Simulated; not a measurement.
Reactions of C2H7BSe, SMILES `CB[Se]C`.

Isolated molecules relaxed with PBE0-D4/def2-TZVP; ΔE leaves out vibrations. CCSD(T)/CBS is the MP2 limit (def2-TZVPP, def2-QZVPP) plus CCSD(T) − MP2 in def2-TZVPP, frozen cores. This one scheme is used for every species. Functionals use def2-TZVPP. Elements past krypton have def2 core potentials. For Ge, In, Se outer-core shells are correlated without core-valence functions, which leaves a few kJ/mol of doubt a bond. Scalar relativity is left out up to krypton. Each species was taken in one conformer, which may not be the lowest. Close contacts that the SMILES don't draw, and that count in the energies: Cl···B 2.39 Å in `CBC(F)Cl`.

```json
{"reaction": "`CB[Se]C` + `NCOC=[Se]` → `CBOC=[Se]` + `C[Se]CN`", "CCSD(T)/CBS(def2) (kJ/mol)": "-21"}
{"reaction": "`CB[Se]C` + `[AlH3]` → `C[Se][BH][AlH2]` + CH₄", "CCSD(T)/CBS(def2) (kJ/mol)": "?"}
{"reaction": "`CB[Se]C` + `FCCl` → `CBC(F)Cl` + `C[SeH]`", "CCSD(T)/CBS(def2) (kJ/mol)": "87"}
{"reaction": "`CB[Se]C` + `[SiH3]N[SiH3]` → `CBN([SiH3])[SiH3]` + `C[SeH]`", "CCSD(T)/CBS(def2) (kJ/mol)": "-20"}
{"reaction": "`CB[Se]C` + `O[SiH2][InH][F]` → `C[Se][InH][F]` + `CB[SiH2]O`", "CCSD(T)/CBS(def2) (kJ/mol)": "?"}
{"reaction": "`CB[Se]C` + H₂ → `C[SeH]` + `BC`", "CCSD(T)/CBS(def2) (kJ/mol)": "?"}
{"reaction": "`CB[Se]C` + `B[CH2][AlH2]` → `CB[CH2][AlH2]` + `B[Se]C`", "CCSD(T)/CBS(def2) (kJ/mol)": "-1"}
{"reaction": "`CB[Se]C` + `N=C(F)[SiH3]` → `CB/N=C(/F)[SiH3]` + `C[SeH]`", "CCSD(T)/CBS(def2) (kJ/mol)": "-12"}
{"reaction": "`CB[Se]C` + `[CH3][Ge]([F])([F])[F]` → `B[Se]C` + `C[CH2][Ge]([F])([F])[F]`", "CCSD(T)/CBS(def2) (kJ/mol)": "53"}
{"reaction": "`CB[Se]C` + GeH₄ → `C[Se][BH][GeH3]` + CH₄", "CCSD(T)/CBS(def2) (kJ/mol)": "-7"}
```

Question: Fill in the missing values. (Estimate.)

Answer: the program gave: `CB[Se]C` + `[AlH3]` → `C[Se][BH][AlH2]` + CH₄: +10.4 kJ/mol; `CB[Se]C` + `O[SiH2][InH][F]` → `C[Se][InH][F]` + `CB[SiH2]O`: +43.6 kJ/mol; `CB[Se]C` + H₂ → `C[SeH]` + `BC`: +83.3 kJ/mol.

Largest T1 diagnostic: 0.017, for `CBOC=[Se]`.

Wall-clock times of runs on species here (2 to 15 atoms): PBE0-D4/def2-TZVPP single point (26 runs), 0.05 to 11 s each on 2 to 4 threads, plus one NVIDIA H100 GPU for one of the runs; PBE0-D4/def2-TZVP vibrational analysis (21 runs), 0.15 s to 4.5 min each on 2 to 4 threads, plus one NVIDIA H100 GPU for one of the runs. They ran on various AMD EPYC, Arm Neoverse and Intel Xeon processors (where recorded). Some hosts and some GPUs were shared with other jobs. The program was a development build.
